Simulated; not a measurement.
Correlation energies from several functionals, in hartree. Species: K+ [Ar]; Mc [Rn] 5f14 6d10 7s2 7p3; B3+ [He]; Ar3+ [Ne] 3s2 3p3; Fr [Rn] 7s1. All-electron calculation, non-relativistic Kohn-Sham, PBE, spin-polarised, spherical densities, point nucleus. Program: a radial shooting solver on a logarithmic mesh with Libxc functionals. Every spin shell is full or empty, so the densities are truly spherical. Functionals are evaluated on that one density, not self-consistently.

| functional | K+ | Mc | B3+ | Ar3+ | Fr |
|---|---|---|---|---|---|
| PW92 | -1.4710 | -12.518 | -0.16252 | -1.2300 | -9.0781 |
| VWN5 | -1.4777 | -12.566 | -0.16340 | -1.2364 | -9.1140 |
| PZ | -1.4685 | -12.535 | -0.16183 | -1.2234 | -9.0887 |
| Wigner | -0.93957 | -6.1785 | -0.10593 | -0.71119 | -4.6666 |
| Chachiyo | -1.4450 | -12.395 | -0.15938 | -1.2056 | -8.9815 |
| PBE | -0.72443 | -7.6186 | -0.046365 | -0.56446 | -5.3686 |
| P86 | -0.82279 | -8.5161 | -0.052683 | -0.64586 | -6.0369 |
| AM05 | -1.3380 | -11.885 | -0.14164 | -1.1158 | -8.5643 |
| OP (B88) | -0.74901 | -6.3060 | -0.069175 | -0.59355 | -4.6133 |
| TPSS | -0.72884 | -7.6107 | -0.047363 | -0.57075 | -5.3647 |
| revTPSS | -0.74524 | -7.6634 | -0.049735 | -0.58411 | -5.4103 |
| B95 | -0.84976 | -9.5406 | -0.060212 | -0.67747 | -6.6749 |
| Tao-Mo | -0.67017 | -7.4853 | -0.032182 | -0.51868 | -5.2494 |

Cost: 5 timed runs behind this took 0.12 to 0.56 s of wall time each (median 0.2 s), on one thread (processor not recorded).
